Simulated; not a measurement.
The numbers below are computed, except where a source is named.
C4+, configuration 1s1 2p1 (not the ground configuration). Code: a radial shooting solver on a logarithmic mesh with Libxc functionals. Model: non-relativistic Kohn-Sham, r2SCAN, spin-unpolarised, spherical densities, point nucleus; meta-GGA in the generalised Kohn-Sham scheme.

Radial electron density D(r) = 4 pi r^2 rho(r):

| r (bohr) | D(r) (e/bohr) |
|---|---|
| 0.01804 | 0.2200 |
| 0.01986 | 0.2608 |
| 0.02186 | 0.3085 |
| 0.02406 | 0.3640 |
| 0.02649 | 0.4284 |
| 0.02916 | 0.5028 |
| 0.03209 | 0.5881 |
| 0.03533 | 0.6856 |
| 0.03889 | 0.7960 |
| 0.0428 | 0.9203 |
| 0.04712 | 1.059 |
| 0.05186 | 1.212 |
| 0.05709 | 1.380 |
| 0.06284 | 1.561 |
| 0.06917 | 1.754 |
| 0.07614 | 1.956 |
| 0.08382 | 2.163 |
| 0.09226 | 2.371 |
| 0.1016 | 2.573 |
| 0.1118 | 2.762 |
| 0.1231 | 2.930 |
| 0.1355 | 3.069 |
| 0.1491 | 3.169 |
| 0.1641 | 3.224 |
| 0.1807 | 3.227 |
| 0.1989 | 3.174 |
| 0.2189 | 3.064 |
| 0.241 | 2.903 |
| 0.2652 | 2.696 |
| 0.292 | 2.458 |
| 0.3214 | 2.202 |
| 0.3538 | 1.945 |
| 0.3894 | 1.706 |
| 0.4286 | 1.498 |
| 0.4718 | 1.331 |
| 0.5194 | 1.208 |
| 0.5717 | 1.127 |
| 0.6293 | 1.079 |
| 0.6927 | 1.049 |
| 0.7625 | 1.023 |
| 0.8394 | 0.9874 |
| 0.9239 | 0.9316 |
| 1.017 | 0.8509 |
| 1.119 | 0.7462 |
| 1.232 | 0.6240 |
| 1.356 | 0.4943 |
| 1.493 | 0.3688 |
| 1.644 | 0.2574 |
| 1.809 | 0.1669 |
| 1.991 | 0.09989 |
| 2.192 | 0.05472 |
| 2.413 | 0.02720 |
| 2.656 | 0.01216 |
| 2.924 | 0.004841 |
| 3.218 | 0.001697 |
| 3.543 | 0.0005172 |

D(r) has 1 maximum, at r = 0.174 bohr.

The run behind this took 0.03 s of wall time on one thread (processor not recorded).
